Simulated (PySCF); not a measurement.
**Ga(NMe3)Et3: computed shieldings and shifts**

Ga(NMe3)Et3, C9H24GaN, point group C1.

Geometry (Å), atoms numbered from 1 in this order:
```xyz
35

Ga   -0.049   -0.109   -0.438
N     0.000   -0.072    1.761
C     0.238   -1.435    2.232
C     1.082    0.809    2.197
C    -1.289    0.419    2.242
H     0.309   -1.467    3.335
H     1.175   -1.815    1.803
H    -0.581   -2.089    1.907
H     2.042    0.426    1.827
H     0.931    1.816    1.787
H     1.122    0.872    3.301
H    -1.455    1.441    1.879
H    -2.095   -0.219    1.855
H    -1.329    0.418    3.348
C     1.905   -0.263   -0.863
C     2.130   -0.604   -2.336
H     2.374   -1.041   -0.233
H     2.428    0.678   -0.618
H     3.199   -0.680   -2.604
H     1.664   -1.566   -2.607
H     1.690    0.158   -3.003
C    -0.949    1.614   -0.934
C    -0.262    2.926   -0.570
H    -1.995    1.613   -0.577
H    -1.038    1.549   -2.035
H    -0.731    3.807   -1.042
H    -0.279    3.119    0.517
H     0.799    2.931   -0.871
C    -1.176   -1.739   -0.767
C    -1.740   -1.766   -2.187
H    -2.014   -1.778   -0.046
H    -0.582   -2.652   -0.585
H    -2.369   -2.652   -2.386
H    -2.363   -0.880   -2.395
H    -0.939   -1.769   -2.945
```

GIAO calculations in PySCF on the PBE0-D3(BJ)/def2-SVP structure: isolated species, non-relativistic, equivalent atoms averaged; basis pcSseg-1 (pcSseg-2 on Ga).

Question: Give the isotropic shieldings (ppm) with B3LYP, PBE, PBE0.

Answer: 
```tsv
atoms	environment	B3LYP	PBE	PBE0
Ga1	Ga bonded to 3 C, N	1322	1278	1352
N2	nitrogen bonded to 3 C, Ga	212.2	208.5	220.5
C3/C4/C5	carbon bonded to N, 3 H	131.0	131.1	136.8
C16/C23/C30	carbon bonded to C, 3 H	165.4	166.2	171.4
C15/C22/C29	carbon bonded to C, Ga, 2 H	175.3	175.3	182.3
H6/H7/H8/H9/H10/H11/H12/H13/H14	hydrogen on a carbon bonded to N	29.24	29.02	29.14
H19/H20/H21/H26/H27/H28/H33/H34/H35	hydrogen on a carbon bonded to C	30.19	29.97	30.11
H17/H18/H24/H25/H31/H32	hydrogen on a carbon bonded to C, Ga	31.16	30.83	31.09
HOMO–LUMO gap (eV)	–	6.53	5.00	7.04
```

Question: And the chemical shifts, against references computed in the same way?

Answer: 
```
                              atoms  nucleus, reference  B3LYP   PBE  PBE0
                                Ga1  71Ga, [Ga(H2O)6]3+    477   469   465
                                 N2            15N, NH3   51.3  56.6  45.2
                           C3/C4/C5            13C, TMS   48.2  48.9  47.6
                        C16/C23/C30            13C, TMS   13.8  13.8  13.1
                        C15/C22/C29            13C, TMS    4.0   4.7   2.1
    H6/H7/H8/H9/H10/H11/H12/H13/H14             1H, TMS   2.14  2.17  2.13
H19/H20/H21/H26/H27/H28/H33/H34/H35             1H, TMS   1.19  1.23  1.16
            H17/H18/H24/H25/H31/H32             1H, TMS   0.22  0.37  0.17
```

Question: Which part of the shielding of Ga1 depends on the functional?

Answer: Diamagnetic: B3LYP 2650, PBE 2651, PBE0 2650 ppm; paramagnetic: B3LYP -1328, PBE -1372, PBE0 -1298 ppm. The diamagnetic part, set mainly by inner electrons, hardly moves; the paramagnetic part goes with low-lying magnetically allowed excitations and carries the spread.

Relativistic effects, spin–orbit coupling among them, are left out; they matter for Ga and for the light atoms bonded to it. Experimental scales use liquid or dissolved standards, which lie at an offset from isolated NH3 (liquid NH3: subtract about 20 ppm).

Wall times with 35 atoms in the input: PBE0/pcSseg-1 Ga:pcSseg-2 NMR shielding, 1.9 min; B3LYP/pcSseg-1 Ga:pcSseg-2 NMR shielding, 2.1 min; PBE/pcSseg-1 Ga:pcSseg-2 NMR shielding, 2.2 min. They ran on 2 threads of Intel Xeon Platinum 8488C. The times give a sense of scale, and aren't a controlled comparison. The hosts were shared with other jobs, which can slow a run.
